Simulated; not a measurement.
AlEt2Me (C₅H₁₃Al): single points at one geometry.

```yaml
crystal:
  periodic: [false, false, false]
  atoms:
    - {symbol: Al, position_ang: [-0.185909, -0.368053, 0.009483]}
    - {symbol: C, position_ang: [1.788636, -0.382733, 0.000362]}
    - {symbol: C, position_ang: [2.400581, -0.339881, 1.407459]}
    - {symbol: H, position_ang: [2.153835, 0.482053, -0.583519]}
    - {symbol: H, position_ang: [2.153212, -1.280520, -0.531007]}
    - {symbol: H, position_ang: [3.503967, -0.335833, 1.387754]}
    - {symbol: H, position_ang: [2.093705, 0.561325, 1.965676]}
    - {symbol: H, position_ang: [2.101174, -1.210295, 2.016218]}
    - {symbol: C, position_ang: [-1.159118, 1.350245, 0.001417]}
    - {symbol: C, position_ang: [-1.647508, 1.768874, -1.392305]}
    - {symbol: H, position_ang: [-0.508675, 2.141312, 0.416702]}
    - {symbol: H, position_ang: [-2.025046, 1.283905, 0.685605]}
    - {symbol: H, position_ang: [-2.191582, 2.728886, -1.377864]}
    - {symbol: H, position_ang: [-0.813181, 1.892951, -2.103982]}
    - {symbol: H, position_ang: [-2.333853, 1.024699, -1.831127]}
    - {symbol: C, position_ang: [-1.179981, -2.061916, 0.000016]}
    - {symbol: H, position_ang: [-1.332867, -2.405742, -1.039657]}
    - {symbol: H, position_ang: [-2.181191, -1.978012, 0.453506]}
    - {symbol: H, position_ang: [-0.636219, -2.871265, 0.515271]}
basis:
  gaussian: {orbitals: def2-TZVP}
magnetization: {spin_polarized: true, initial_magnetization: 2}
hamiltonian: {xc: pbe0, dispersion: d4}
scf: {omitted_lower_state_checks: [starts]}
output: {orbitals: {seedname: orbitals}}
```

The file start.molden holds the orbitals of an earlier run on this structure, at another level or in another basis.

```sh
$ dft run in.yaml --threads 2 --pin off --events-out ev --progress --plain --max-ram 32768MiB --backend cuda --devices 0, --max-vram 18GiB
```

Output, abridged:

```
Functional definition: PBE0
1751 factors; their error is unknown
mean field evaluation 1: about -11965.3599 eV, gradient 6.0e1 eV
mean field evaluation 2: about -11959.3418 eV, gradient 6.6e1 eV
mean field evaluation 4: about -11982.1782 eV, gradient 1.7e0 eV
mean field evaluation 8: about -11982.1957 eV, gradient 1.3e-1 eV
mean field evaluation 16: about -11982.1807 eV, gradient 2.1e-3 eV
mean field -11982.18065957 eV, -440.3370174253 hartree, gradient 1.7e-5 eV, S^2 2.010098; 0 other end points of the search recorded, 0 dependent functions left out
reference -11982.18070630 eV, -440.3370191427 hartree; 29, 27 occupied and 241, 243 virtual orbitals, 1751 factors
Total energy: -11982.48291310 eV, -440.3481250377 hartree
Checks for a lower state left out: starts
```

Hardware: 2 threads of AMD EPYC 7R13 on a shared host and a share (18 GiB) of an NVIDIA H100 80GB HBM3. Wall time 11 s, peak host memory 0.89 GiB.

The first input with `gaussian: {orbitals: def2-TZVP, initial_orbitals: start.molden}`, `hamiltonian: {xc: r2scan, dispersion: d4}` (abridged; 13 s):

```
Functional definition: r2SCAN
mean field evaluation 16: about -11988.1042 eV, gradient 2.8e-5 eV
mean field -11988.10421332 eV, -440.5547040108 hartree, gradient 2.3e-6 eV, S^2 2.011052
Total energy: -11988.20213290 eV, -440.5583024889 hartree
Checks for a lower state left out: starts
```

The first input with `gaussian: {orbitals: def2-TZVP, initial_orbitals: start.molden}`, `hamiltonian: {xc: pbe, dispersion: d4}` (abridged; 7 s):

```
Functional definition: PBE
mean field evaluation 16: about -11980.7827 eV, gradient 6.8e-6 eV
mean field -11980.78272247 eV, -440.2856441844 hartree, gradient 6.8e-6 eV, S^2 2.005054
Total energy: -11981.13540952 eV, -440.2986051947 hartree
Checks for a lower state left out: starts
```

Geometry: PBE0-D4/def2-SVP, that of the neutral singlet.

At r2SCAN-D4/def2-TZVP, PBE-D4/def2-TZVP the gap within one spin of the charge 0 triplet nearly closes, so an electron or hole may be smeared out by delocalisation error. At PBE0-D4/def2-TZVP a singlet of charge 0 lies 4.57 eV below the triplet at the same geometry.
